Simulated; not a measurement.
The numbers below are computed, except where a source is named.
All-electron atom: Ti3+ in [Ar] 3d0.75 4p0.25 (fractional occupations, a model configuration). Code: a radial shooting solver on a logarithmic mesh with Libxc functionals. Model: non-relativistic Kohn-Sham, RPBE, spin-polarised, spherical densities, point nucleus; open shells are filled with parallel spins first.

X-ray form factor f0, the Fourier transform of the density (f0(0) = 19):

sin(theta)/lambda (1/angstrom)  f0 (electrons)
0.05                                    18.733
0.1                                     17.998
0.15                                    16.941
0.2                                     15.707
0.25                                    14.407
0.3                                     13.125
0.4                                     10.855
0.5                                      9.157
0.6                                      8.000
0.8                                      6.651
1                                        5.728
1.25                                     4.635
1.5                                      3.640
2                                        2.274

Run time: the run behind this took 0.13 s on one thread (processor not recorded).
